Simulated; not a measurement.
Reactions of `C=NB(C)F`.

Gas-phase electronic energies from the program, PBE0-D4/def2-TZVP geometries. CCSD(T)/CBS adds triple-zeta CCSD(T) − MP2 to the extrapolated MP2 energy (def2 sets, frozen cores). This one scheme is used for every species. DFT in def2-TZVPP. B3LYP here is the variant with VWN-RPA as its local correlation; programs differ in this. Elements past krypton have def2 core potentials. For Ge, Se, Sn outer-core shells are correlated without core-valence functions, which leaves a few kJ/mol of doubt a bond. Scalar relativity is left out up to krypton. Each species was taken in one conformer, which may not be the lowest.

```csv
reaction,B3LYP-D4 (kJ/mol),CCSD/CBS(def2) (kJ/mol),ωB97X-V (kJ/mol),CCSD(T)/CBS(def2) (kJ/mol)
`C=NB(C)F` + `[SeH][SnH3]` → `C[Se][SnH3]` + `C=NBF`,55,59,59,57
`C=NB(C)F` + `O[SiH](F)[NH][GeH3]` → `C[N]([GeH3])[SiH](O)F` + `C=NBF`,84,90,86,88
`C=NB(C)F` + `CC(=O)O` → `CB(F)OC(C)=O` + `C=N`,-23,-34,-30,-33
`C=NB(C)F` + CH₃OH → `COB(C)F` + `C=N`,-57,-65,-64,-65
`C=NB(C)F` + H₂Se → `CB(F)[SeH]` + `C=N`,22,11,14,9
`C=NB(C)F` + `O[SiH3]` → `CB(F)[SiH2]O` + `C=N`,121,114,112,113
`C=NB(C)F` + `[AlH2][SiH2]Cl` → `C[B](F)[AlH2]` + `C=N[SiH2]Cl`,78,72,72,71
```

Largest T1 diagnostic: 0.015, for `CC(=O)O`.

Wall times of runs on species here: PBE0-D4/def2-TZVP vibrational analysis (15 runs), 4.5 s to 2.3 min each. They ran on 2 to 4 threads of various AMD EPYC and Arm Neoverse processors (where recorded), plus one NVIDIA H100 GPU for one of the runs. Some shared hosts and GPUs; development build.
